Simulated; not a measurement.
`[OH][Ga]([Cl])[O][SiH3]` + `C[O][Hf]([Cl])([Cl])[Cl]` → `[SiH3][O][Hf]([Cl])([Cl])[Cl]` + `C[O][Ga]([OH])[Cl]`  (redistribution)

Calculated with an electronic-structure code (gas phase, PBE0-D4/def2-TZVP geometries, no zero-point term in ΔE). CCSD(T)/CBS is the MP2 limit (def2-TZVPP, def2-QZVPP) plus CCSD(T) − MP2 in def2-TZVPP, frozen cores. Functionals use def2-TZVPP. B3LYP here is the variant with VWN-RPA as its local correlation; programs differ in this. def2 core potentials past Kr. For Ga, Hf outer-core shells are correlated without core-valence functions, which leaves a few kJ/mol of doubt a bond. Scalar relativity is left out up to krypton. One conformer a species, not always the lowest.

```csv
level,ΔE (kJ/mol),difference from CCSD(T)/CBS
PBE0-D4,7.5,1.3
B3LYP-D4,6.7,0.5
ωB97X-V,7.3,1.1
ωB97M-V,7.0,0.8
B2PLYP,7.7,1.5
PBE,5.8,-0.4
PBE0,7.8,1.6
HF/def2-TZVPP,10.8,4.6
SCS-MP2/def2-TZVPP,8.3,2.1
CCSD(T)/def2-TZVPP,7.0,0.8
HF/def2-QZVPP,10.4,4.2
MP2/def2-QZVPP,7.8,1.6
SCS-MP2/def2-QZVPP,7.9,1.7
HF/CBS(def2),10.4,4.2
MP2/CBS(def2),7.6,1.4
CCSD/CBS(def2),6.5,0.3
CCSD(T)/CBS,6.2,0
```

Largest T1 diagnostic among the species: 0.014.

CCSD(T)/CBS has its own doubt, a few kJ/mol and more with outer-core shells, so smaller differences from it don't rank the levels.

Wall times of runs on species here (9 atoms): MP2/def2-QZVPP single point (4 runs), 4.8 to 7.5 s each; PBE0-D4/def2-TZVP vibrational analysis, 87 s. They ran on one NVIDIA H100 GPU, with 2 threads of AMD EPYC 7R13 (where recorded). Some hosts and some GPUs were shared, and the program was a development build.
